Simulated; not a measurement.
The sulfur ion S4+, configuration [Ne] 3s2. Calculated with a radial shooting solver on a logarithmic mesh with Libxc functionals: non-relativistic Kohn-Sham, PBE, spin-polarised, spherical densities, point nucleus.

Local quantities along the radius. ELF = 1/(1 + alpha^2) is the electron localisation function; alpha = (tau - tau_W)/tau_unif compares the Pauli kinetic energy density with that of the uniform gas (summed over spins).

```
   r/bohr * ELF (the largest magnitude, 1, reaches the edge; | marks zero)
 0.003946 |                                                      *
 0.004449 |                                                      *
 0.004976 |                                                      *
  0.00561 |                                                      *
 0.006275 |                                                      *
 0.007075 |                                                      *
 0.007914 |                                                      *
 0.008923 |                                                      *
  0.01006 |                                                      *
  0.01125 |                                                      *
  0.01269 |                                                      *
  0.01419 |                                                      *
    0.016 |                                                      *
   0.0179 |                                                      *
  0.02018 |                                                      *
  0.02257 |                                                      *
  0.02545 |                                                      *
  0.02869 |                                                      *
  0.03209 |                                                      *
  0.03618 |                                                      *
  0.04047 |                                                      *
  0.04563 |                                                      *
  0.05104 |                                                      *
  0.05755 |                                                     *
  0.06437 |                                                     *
  0.07258 |                                                    *
  0.08183 |                                                  *
  0.09153 |                                              *
   0.1032 |                                      *
   0.1154 |                             *
   0.1301 |                   *
   0.1456 |             *
   0.1641 |           *
   0.1836 |            *
    0.207 |                 *
   0.2334 |                         *
    0.261 |                                 *
   0.2943 |                                        *
   0.3292 |                                            *
   0.3712 |                                              *
   0.4151 |                                               *
   0.4681 |                                               *
   0.5236 |                                             *
   0.5903 |                                        *
   0.6656 |                              *
   0.7444 |                 *
   0.8394 |       *
   0.9388 |    *
    1.059 |      *
    1.184 |                *
    1.335 |                                      *
    1.493 |                                                  *
    1.684 |                                                     *
    1.898 |                                                      *
    2.123 |                                                      *
    2.394 |                                                      *
    2.677 |                                                      *
    3.019 |                                                      *
    3.377 |                                                      *
    3.807 |                                                      *
    4.258 |                                                      *
    4.801 |                                                      *
```

On this mesh the ELF has minima near r = 0.16, 0.94 bohr, which separate the shells, and maxima near 0.42 (0.87).

The run behind this took 0.1 s (wall time) on one thread of Arm Neoverse V2. The host was shared with other jobs, which can slow a run.
